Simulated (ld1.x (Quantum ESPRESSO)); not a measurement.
**PBE TM dataset for Am (Z = 95), scalar-relativistic all-electron reference.**

* Element: americium (Am)
* Generator: ld1.x (Quantum ESPRESSO) 7.5
* Type: norm-conserving Troullier–Martins (Kleinman–Bylander form)
* Functional: PBE
* Relativity: scalar-relativistic
* Frozen core: [Xe] 4f14 5d10 5f7
* Valence charge: 10
* Reference configuration: 6s2 6p6 6d1 7s1 7p0
* Partial waves: 6s (bound): rc 2.15 bohr; 6p (bound): rc 1.60 bohr; 6d (bound): rc 2.80 bohr
* Local potential: the d channel
* Core correction: Bessel-smoothed model core inside 1.10 bohr

Occupied shells without a wave of their own: 7s. They enter only through the test configuration that unscreens the potential, and ld1.x also counts them in the model core charge.

All-electron outer shells of the reference configuration (PBE, scalar-relativistic, ld1.x):

| shell | level (eV) | outermost node (bohr) | outermost maximum (bohr) |
| --- | --- | --- | --- |
| 5d | -110.79 | 0.41 | 0.75 |
| 6s | -50.38 | 0.73 | 1.26 |
| 6p | -22.46 | 0.83 | 1.52 |
| 7s | -3.76 | 1.66 | 3.43 |
| 5f | -2.14 | 0.41 | 0.96 |
| 6d | -1.02 | 1.01 | 2.48 |
| 7p | -0.96 | 2.16 | 5.32 |

Calculated quality:

| Item | Value |
| --- | --- |
| Cutoffs needed | 50 Ry and 70 Ry (the cutoffs (Ry, on a coarse ladder) from which the occupation-weighted sum of valence levels, in a spherical-Bessel basis at the reference potential, stays within 10 and 1 mRy of its value at 400 Ry) |
| Ghost test | no extra level below or beside the all-electron valence levels (s, p, d, f tested) (spherical-Bessel basis up to 400 Ry, 20 bohr box) |
| Largest excitation error | -2136 meV (all-electron minus pseudo) for 6s2 6p6 6d0 7s0 7p0, out of 7 test configurations |

The potential misses its own reference levels by up to 0.8 eV. ld1.x takes every shell without a wave as core, so the model core holds the 7s electrons as well and exchange and correlation see them twice. This cancels in the reference configuration, but the file is broken for other ones, and its errors say nothing about a proper core correction.

Generation and tests took about 2.8 s on one core of a shared server CPU.
